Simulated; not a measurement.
Reactions of CH7BGeO2 (`[CH3][GeH2][B](O)O`).

Calculated with an electronic-structure code (gas phase, PBE0-D4/def2-TZVP geometries, no zero-point term in ΔE). CCSD(T)/CBS adds triple-zeta CCSD(T) − MP2 to the extrapolated MP2 energy (def2 sets, frozen cores). This one scheme is used for every species, atoms too. Functionals use def2-TZVPP. B3LYP here is the variant with VWN-RPA as its local correlation; programs differ in this. Open shells (•) are unrestricted, without spin–orbit coupling. Spin–orbit coupling would lower the free atoms: a little for B, C, O; clearly for Ge. def2 core potentials past Kr. Bonds to Ge, Se, Te are less sure, by a few kJ/mol each and by 10 to 20 or more in all where they break to atoms, as the def2 sets lack core-valence functions. Scalar relativity is left out up to krypton. Each species was taken in one conformer, which may not be the lowest.

```tsv
reaction	CCSD(T)/CBS(def2) (eV)
`[CH3][GeH2][B](O)O` + `CO[Si](Cl)(Cl)Cl` → `OB(O)O[Si](Cl)(Cl)Cl` + `[CH3][GeH2][CH3]`	-2.32
`[CH3][GeH2][B](O)O` + NH₃ → `[NH2][GeH2][B](O)O` + CH₄	-0.19
`[CH3][GeH2][B](O)O` → B• + C• + Ge• + 7 H• + 2 O•	?
`[CH3][GeH2][B](O)O` + `C#COCC` → `C#C[O][GeH2][CH3]` + `CCB(O)O`	-1.42
`[CH3][GeH2][B](O)O` → `[CH3][GeH]` + `OBO`	1.48
`[CH3][GeH2][B](O)O` + `C=CO[SiH2]C` → `C[SiH2][GeH2][CH3]` + `C=COB(O)O`	-0.61
`[CH3][GeH2][B](O)O` + `FC(F)(F)[SeH]` → `OB(O)[Se]C(F)(F)F` + `[CH3][GeH3]`	?
`[CH3][GeH2][B](O)O` + `C=CF` → `C=[C](F)[GeH2][CH3]` + `OBO`	?
`[CH3][GeH2][B](O)O` + `CC(C)[TeH]` → `CC(C)[Te]B(O)O` + `[CH3][GeH3]`	-0.63
`[CH3][GeH2][B](O)O` + `CC[TeH]` → `CC[Te]B(O)O` + `[CH3][GeH3]`	-0.62
```

Q: Fill in the missing values. (Best estimate.)

A: the program gave: `[CH3][GeH2][B](O)O` → B• + C• + Ge• + 7 H• + 2 O•: +46.32 eV; `[CH3][GeH2][B](O)O` + `FC(F)(F)[SeH]` → `OB(O)[Se]C(F)(F)F` + `[CH3][GeH3]`: -0.79 eV; `[CH3][GeH2][B](O)O` + `C=CF` → `C=[C](F)[GeH2][CH3]` + `OBO`: -0.09 eV.

Largest T1 diagnostic: 0.014, for B•.

Wall times of runs on species here (4 to 16 atoms): PBE0-D4/def2-TZVPP single point (24 runs), 0.25 to 23 s each on 2 to 4 threads, plus one NVIDIA H100 GPU for 6 of the runs; PBE0-D4/def2-TZVP vibrational analysis (15 runs), 1.7 s to 4.5 min each on 2 to 4 threads, plus one NVIDIA H100 GPU for one of the runs. They ran on various AMD EPYC, Arm Neoverse and Intel Xeon processors (where recorded). Some hosts and some GPUs were shared, so the times are rough. The program was a development build.
